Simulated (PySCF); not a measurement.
A GIAO shielding run with PySCF 2.14.0 with density-fitted response routines (density fitting, non-relativistic, gas phase) on `InChI=1S/C6H11FOSi/c1-3-5-4-9(8-2)6(5)7/h9H,3-4H2,1-2H3/t9-/m1/s1`:

```
$ OMP_NUM_THREADS=1 python probes_run.py task.json out

{"job": {"kind": "nmr", "xc": "PBE0", "basis": "pcSseg-1"}, "charge": 0, "multiplicity": 1}
C     -2.820688     1.006206    -0.670589
C     -2.440844    -0.281330     0.065387
C     -0.965338    -0.466501     0.104073
C     -0.083378    -0.335832     1.101177
F     -0.375266    -0.004390     2.386974
Si     1.428011    -0.847404     0.081970
O      2.511081     0.245913    -0.407173
C      3.700678     0.660540     0.201650
C     -0.096449    -0.853178    -1.073993
H     -2.382618     1.866955    -0.170450
H     -3.901490     1.126449    -0.685463
H     -2.460637     0.980681    -1.696424
H     -2.894065    -1.134494    -0.447896
H     -2.828070    -0.244664     1.086137
H      2.049324    -2.108548     0.477417
H      4.333287    -0.195636     0.444419
H      3.489765     1.212465     1.119466
H      4.224782     1.310617    -0.499047
H     -0.382039    -1.811714    -1.501156
H     -0.111195    -0.115458    -1.872236
```

Hardware: 1 thread of an Arm Neoverse N1, shared host. The job also computes population analyses, field gradients, ring-centre shieldings.

Question: How large is the calculation?

Answer: 78 electrons, 215 basis functions and 1135 auxiliary functions.

Question: How long does it take, and how much memory does it need?

Answer: 72 s of wall time, with 15 SCF cycles and 5 response iterations; peak memory 1 GiB. Times on a shared host scatter by some tens of per cent.
